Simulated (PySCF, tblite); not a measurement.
Compound: C₇H₁₄N₂Si.
Cartesian coordinates in Å at the GFN2-xTB level; atoms count from 1:
```
atom  x, y, z in Å
C1    -0.447    1.255   -1.956
C2    -0.907    0.102   -1.507
C3    -1.139   -0.252   -0.062
C4    -2.579   -0.787    0.080
N5    -0.912    0.912    0.787
C6    -0.140   -1.343    0.352
Si7    1.696   -0.890    0.116
C8     2.143    0.686    1.110
C9     3.472    1.106    0.814
N10    4.541    1.430    0.563
H11   -0.303    1.434   -3.008
H12   -0.187    2.062   -1.293
H13   -1.150   -0.694   -2.198
H14   -2.730   -1.666   -0.542
H15   -3.295   -0.024   -0.224
H16   -2.781   -1.059    1.115
H17   -1.568    1.648    0.545
H18   -1.080    0.660    1.755
H19   -0.340   -2.241   -0.232
H20   -0.330   -1.606    1.394
H21    2.491   -2.006    0.653
H22    2.018   -0.691   -1.298
H23    1.446    1.485    0.860
H24    2.069    0.498    2.183
```

Theory: PBE0/pcSseg-1 in PySCF (dipole) on a GFN2-xTB geometry, gas phase.

Take the most abundant isotopes and a rigid rotor. The values belong to one conformer with, in the numbering `[CH2:1]=[CH:2][C@:3]([CH3:4])([NH2:5])[CH2:6][SiH2:7][CH2:8][C:9]#[N:10]`, C1–C2–C3–C4 128°, C2–C3–N5–H 62° and 180°, C2–C3–C6–Si7 57°, C3–C6–Si7–C8 58°, C6–Si7–C8–C9 -173°.

**Question.** Give the principal moments of inertia and the rotational constants in MHz.

**Answer.** Ia = 252.35, Ib = 820.63, Ic = 877.74 u·Å²; 505379 MHz·u·Å²/I gives A = 2003, B = 615.8, C = 575.8 MHz.

**Question.** What kind of rotor is it?

**Answer.** A near-prolate asymmetric top. Ray's parameter κ = (2B − A − C)/(A − C) = -0.944; −1 is the prolate and +1 the oblate limit.

**Question.** What does the inertial defect say?

**Answer.** Not planar: Δ = Ic − Ia − Ib = -195.24 u·Å². For a rigid frame Δ = −2 Σ m c², so Σ m c² = 97.62 u·Å² lies off the ab plane: 25.60 from hydrogen and 72.02 from heavier atoms. The atom farthest from that plane is 2.12 Å away.

**Question.** Give the other two planar moments, Paa and Pbb, and the rms extents of the mass along the axes.

**Answer.** Paa = Σ m a² = (Ib + Ic − Ia)/2 = 723.01 and Pbb = Σ m b² = (Ia + Ic − Ib)/2 = 154.73 u·Å². With the mass M = 154.09 u, the rms extents √(P/M) along a, b and c are 2.17, 1.00, 0.80 Å.

**Question.** Where do the levels up to J = 5 lie, in cm⁻¹?

**Answer.** Above 0(0,0):
J = 1: 1(0,1) 0.0397, 1(1,1) 0.0860, 1(1,0) 0.0873
J = 2: 2(0,2) 0.1192, 2(1,2) 0.1642, 2(1,1) 0.1682, 2(2,1) 0.3070, 2(2,0) 0.3070
J = 3: 3(0,3) 0.2383, 3(1,3) 0.2814, 3(1,2) 0.2894, 3(2,2) 0.4262, 3(2,1) 0.4263, 3(3,1) 0.6609, 3(3,0) 0.6609
J = 4: 4(0,4) 0.3971, 4(1,4) 0.4377, 4(1,3) 0.4510, 4(2,3) 0.5852, 4(2,2) 0.5856, 4(3,2) 0.8199, 4(3,1) 0.8199, 4(4,1) 1.1484, 4(4,0) 1.1484
J = 5: 5(0,5) 0.5952, 5(1,5) 0.6329, 5(1,4) 0.6530, 5(2,4) 0.7838, 5(2,3) 0.7848, 5(3,3) 1.0187, 5(3,2) 1.0188, 5(4,2) 1.3472, 5(4,1) 1.3472, 5(5,1) 1.7695, 5(5,0) 1.7695
Those of J = 1 are B + C, A + C and A + B.

**Question.** Predict some low-J microwave lines.

**Answer.** The dipole components are |μa| = 6.24 D, |μb| = 1.56 D, |μc| = 1.48 D. Intensities carry the squares of the components, which stand as 1.00 : 0.06 : 0.06 (a : b : c). Some lines, for components of 0.1 D or more:

```json
{"type": "b", "branch": "R", "J(Ka,Kc)": "2(0,2) ← 1(1,1)", "MHz": "996", "lower level (cm⁻¹)": "0.086"}
{"type": "a", "branch": "R", "J(Ka,Kc)": "1(0,1) ← 0(0,0)", "MHz": "1192", "lower level (cm⁻¹)": "0.000"}
{"type": "b", "branch": "Q", "J(Ka,Kc)": "1(1,0) ← 1(0,1)", "MHz": "1427", "lower level (cm⁻¹)": "0.040"}
{"type": "b", "branch": "Q", "J(Ka,Kc)": "3(1,2) ← 3(0,3)", "MHz": "1531", "lower level (cm⁻¹)": "0.238"}
{"type": "b", "branch": "R", "J(Ka,Kc)": "3(0,3) ← 2(1,2)", "MHz": "2224", "lower level (cm⁻¹)": "0.164"}
{"type": "a", "branch": "R", "J(Ka,Kc)": "2(0,2) ← 1(0,1)", "MHz": "2382", "lower level (cm⁻¹)": "0.040"}
{"type": "a", "branch": "R", "J(Ka,Kc)": "3(0,3) ← 2(0,2)", "MHz": "3571", "lower level (cm⁻¹)": "0.119"}
{"type": "a", "branch": "R", "J(Ka,Kc)": "3(2,2) ← 2(2,1)", "MHz": "3575", "lower level (cm⁻¹)": "0.307"}
{"type": "a", "branch": "R", "J(Ka,Kc)": "3(1,2) ← 2(1,1)", "MHz": "3634", "lower level (cm⁻¹)": "0.168"}
{"type": "c", "branch": "Q", "J(Ka,Kc)": "3(2,2) ← 3(1,2)", "MHz": "4101", "lower level (cm⁻¹)": "0.289"}
{"type": "b", "branch": "Q", "J(Ka,Kc)": "3(2,1) ← 3(1,2)", "MHz": "4105", "lower level (cm⁻¹)": "0.289"}
{"type": "b", "branch": "Q", "J(Ka,Kc)": "2(2,0) ← 2(1,1)", "MHz": "4161", "lower level (cm⁻¹)": "0.168"}
{"type": "b", "branch": "Q", "J(Ka,Kc)": "3(2,2) ← 3(1,3)", "MHz": "4341", "lower level (cm⁻¹)": "0.281"}
{"type": "c", "branch": "R", "J(Ka,Kc)": "3(1,2) ← 2(0,2)", "MHz": "5102", "lower level (cm⁻¹)": "0.119"}
{"type": "c", "branch": "R", "J(Ka,Kc)": "3(2,1) ← 2(1,1)", "MHz": "7740", "lower level (cm⁻¹)": "0.168"}
{"type": "b", "branch": "R", "J(Ka,Kc)": "3(2,1) ← 2(1,2)", "MHz": "7860", "lower level (cm⁻¹)": "0.164"}
```

**Question.** Estimate the classical rotational partition function at 10 K, 50 K and 298.15 K.

**Answer.** Point group C1, symmetry number σ = 1; q = (√π/σ)·√((kT/h)³/(ABC)), k/h = 20836.6 MHz/K: 6330 at 10 K, 70700 at 50 K, 1030000 at 298.15 K.

Its GFN2-xTB frequencies are all real (lowest 16 cm⁻¹). Zero-point vibration and centrifugal distortion are left out. A rigid rotor knows nothing of inversion at nitrogen or internal rotation, which can split or shift real lines. Quadrupole hyperfine structure (14N) is left out.

Wall time with 24 atoms in the input: PBE0/pcSseg-1 NMR shielding in PySCF, 59 s, on one thread of Arm Neoverse V1. Time covers all that its run computed. The hosts were shared with other jobs, which can slow a run.
